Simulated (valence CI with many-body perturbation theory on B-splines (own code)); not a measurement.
# Og CXIV: calculated level list

Calculated by configuration interaction combined with many-body perturbation theory (CI+MBPT): three valence electrons over a frozen Dirac-Fock core [He], a basis of 11 s, 11 p, 10 d, 8 f, 5 g, 2 h functions for each j, with the one-electron correlation potential Σ1 (screened to all orders), the two-electron term Σ2, the three-electron term Σ3, Breit, model QED; selected single and double excitations, second order for the rest, scaled by the run's own slope (own B-spline code, finite nucleus).

The last digits are not significant, and no measured levels were compared; by estimate large intervals hold to a few tenths of a per cent, small ones and those within an open d or f shell to about a per cent. The start configuration was taken from a lighter ion of the sequence.

Levels 91 to 135 of 243, with energies above the lowest level, (2s^2 2p1/2) J=1/2. "Leading %" is the weight of the configuration and term that name the level; weights of strongly mixed levels are sums over their largest components and can fall short. In the jj column 3d3/2^4 stands for four electrons in 3d with j = 3/2.

```
No.  Configuration  Term    J  E (eV)  Leading %  Second component                 Leading jj      g
 91         2s2p3p    ²D  3/2   52730         47    17 % 2s2p3p ⁴D      2s 2p3/2 3p1/2 (84 %)  0.940
 92          2p²3s    ⁴P  3/2   52784         85     10 % 2p²3s ²D      2p1/2 2p3/2 3s (97 %)  1.543
 93          2p²3s    ²D  5/2   52788         65     33 % 2p²3s ⁴P      2p1/2 2p3/2 3s (98 %)  1.229
 94          2p²3p   ²F°  5/2   52812         52    30 % 2p²3p ²D°  2p1/2 2p3/2 3p1/2 (100 %)  0.962
 95          2p²3p   ⁴D°  3/2   52812         51    24 % 2p²3p ²D°  2p1/2 2p3/2 3p1/2 (100 %)  1.054
 96          2p²3p   ⁴P°  1/2   52813         50    28 % 2p²3p ⁴D°  2p1/2 2p3/2 3p1/2 (100 %)  1.687
 97          2p²3s    ²D  3/2   52815         51     34 % 2p²3s ²P      2p1/2 2p3/2 3s (86 %)  0.899
 98          2p²3s    ²P  1/2   52817         53     27 % 2p²3s ⁴P      2p1/2 2p3/2 3s (80 %)  1.244
 99          2p²3p   ²P°  3/2   52981         44    21 % 2p²3p ²D°   2p1/2 2p3/2 3p1/2 (98 %)  1.236
100          2s²5s    ²S  1/2   53949         95                               2s^2 5s (95 %)  1.980
101          2s²5p   ²P°  1/2   53966         95                            2s^2 5p1/2 (95 %)  0.645
102         2s2p5s   ⁴P°  1/2   54089         78   22 % 2s2p5s ²P°        2s 2p1/2 5s (100 %)  2.194
103         2s2p5p    ⁴D  1/2   54101         67    21 % 2s2p5p ²P     2s 2p1/2 5p1/2 (100 %)  0.367
104         2s2p5s   ⁴P°  3/2   54120         56   44 % 2s2p5s ²P°        2s 2p1/2 5s (100 %)  1.442
105         2s2p5s   ²P°  1/2   54130         88   12 % 2s2p5s ⁴P°        2s 2p1/2 5s (100 %)  0.689
106         2s2p5p    ⁴D  3/2   54132         37    37 % 2s2p5p ²D     2s 2p1/2 5p1/2 (100 %)  0.997
107         2s2p5p    ⁴P  1/2   54147         40    30 % 2s2p5p ²S     2s 2p1/2 5p1/2 (100 %)  1.627
108          2p²5s    ⁴P  1/2   54535         42     31 % 2p²5s ²S          2p1/2^2 5s (95 %)  1.980
109          2p²5p   ²P°  1/2   54545         48    35 % 2p²5p ⁴D°       2p1/2^2 5p1/2 (95 %)  0.644
110          2s²5p   ²P°  3/2   54906         95                            2s^2 5p3/2 (95 %)  1.319
111          2s²5d    ²D  3/2   54922         95                            2s^2 5d3/2 (95 %)  0.784
112         2s2p5p    ⁴P  3/2   55045         30    27 % 2s2p5p ⁴D     2s 2p1/2 5p3/2 (100 %)  1.354
113         2s2p5d   ⁴F°  3/2   55058         55   16 % 2s2p5d ²D°     2s 2p1/2 5d3/2 (100 %)  0.704
114         2s2p5p    ²D  5/2   55077         44    39 % 2s2p5p ⁴D     2s 2p1/2 5p3/2 (100 %)  1.260
115         2s2p5p    ²D  3/2   55079         38    27 % 2s2p5p ²P     2s 2p1/2 5p3/2 (100 %)  1.244
116         2s2p5p    ²P  1/2   55079         45    22 % 2s2p5p ²S     2s 2p1/2 5p3/2 (100 %)  1.415
117         2s2p5d   ²F°  5/2   55090         40   34 % 2s2p5d ⁴F°     2s 2p1/2 5d3/2 (100 %)  0.941
118         2s2p5d   ²D°  3/2   55093         29   22 % 2s2p5d ²P°     2s 2p1/2 5d3/2 (100 %)  0.970
119         2s2p5d   ⁴D°  1/2   55094         50   44 % 2s2p5d ²P°     2s 2p1/2 5d3/2 (100 %)  0.524
120          2s²5d    ²D  5/2   55115         94                            2s^2 5d5/2 (94 %)  1.186
121          2s²5f   ²F°  5/2   55122         95                            2s^2 5f5/2 (95 %)  0.842
122          2s²5f   ²F°  7/2   55210         95                            2s^2 5f7/2 (95 %)  1.129
123          2s²5g    ²G  7/2   55210         95                            2s^2 5g7/2 (95 %)  0.874
124         2s2p5d   ⁴D°  5/2   55252         27   23 % 2s2p5d ²F°     2s 2p1/2 5d5/2 (100 %)  1.213
125         2s2p5f    ⁴G  5/2   55257         42    19 % 2s2p5f ²D     2s 2p1/2 5f5/2 (100 %)  0.846
126          2s²5g    ²G  9/2   55261         95                            2s^2 5g9/2 (95 %)  1.097
127         2s2p5d   ²F°  7/2   55284         44   34 % 2s2p5d ⁴F°     2s 2p1/2 5d5/2 (100 %)  1.182
128         2s2p5d   ²F°  5/2   55286         33   30 % 2s2p5d ²D°     2s 2p1/2 5d5/2 (100 %)  1.156
129         2s2p5d   ²P°  3/2   55287         40   28 % 2s2p5d ²D°     2s 2p1/2 5d5/2 (100 %)  1.188
130         2s2p5f    ²G  7/2   55290         42    31 % 2s2p5f ⁴G     2s 2p1/2 5f5/2 (100 %)  0.937
131         2s2p5f    ⁴G  5/2   55291         32    31 % 2s2p5f ²F     2s 2p1/2 5f5/2 (100 %)  0.876
132         2s2p5f    ⁴F  3/2   55292         45    44 % 2s2p5f ²D     2s 2p1/2 5f5/2 (100 %)  0.710
133         2s2p5f    ⁴F  7/2   55345         25    25 % 2s2p5f ⁴D     2s 2p1/2 5f7/2 (100 %)  1.136
134         2s2p5g   ⁴H°  7/2   55345         41   19 % 2s2p5g ⁴G°     2s 2p1/2 5g7/2 (100 %)  0.874
135         2s2p5f    ²G  9/2   55377         44    31 % 2s2p5f ⁴G     2s 2p1/2 5f7/2 (100 %)  1.139
```

The calculation behind this took 2 min of wall time on one thread of Arm Neoverse V1. The host was shared with other jobs.
